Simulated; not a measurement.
Dispersion coefficients C6 (hartree bohr^6) between ground-configuration atoms and ions, from the Casimir-Polder integral (3/pi) of alpha_A(iw) alpha_B(iw). Calculated with a radial shooting solver on a logarithmic mesh with Libxc functionals: non-relativistic Kohn-Sham, LB94 model potential, spin-unpolarised, spherical densities, point nucleus. Response by self-consistent Sternheimer equations with the Hartree and adiabatic LDA kernel. For heavy and open-shell atoms this level of theory can miss by tens of per cent.

| C6 | Ga3+ | Re3+ | S | Be | Th+ | Cr3+ | Mn |
|---|---|---|---|---|---|---|---|
| Ga3+ | 2.977 |  |  |  |  |  |  |
| Re3+ | 9.780 | 34.90 |  |  |  |  |  |
| S | 15.40 | 62.42 | 137.2 |  |  |  |  |
| Be | 14.72 | 64.86 | 167.6 | 250.3 |  |  |  |
| Th+ | 41.89 | 176.3 | 428.5 | 619.5 | 1551 |  |  |
| Cr3+ | 3.952 | 13.57 | 22.71 | 22.46 | 62.54 | 5.385 |  |
| Mn | 22.67 | 95.50 | 231.1 | 326.3 | 816.1 | 33.88 | 432.3 |

Static polarisabilities (bohr^3): Ga3+ ([Ar] 3d10) 1.336, Re3+ ([Xe] 4f14 5d4) 6.420, S ([Ne] 3s2 3p4) 20.04, Be ([He] 2s2) 42.88, Th+ ([Rn] 6d1 7s2) 108.3, Cr3+ ([Ar] 3d3) 2.106, Mn ([Ar] 3d5 4s2) 51.55. The combination rule 2 Ca Cb / ((alpha_b/alpha_a) Ca + (alpha_a/alpha_b) Cb) gives 54.39 for Cr3+-Th+, against 62.54 from the integral.

Run times: 7 timed runs behind this took 0.08 to 1 s of wall time each (median 0.27 s), on one thread (processor not recorded).
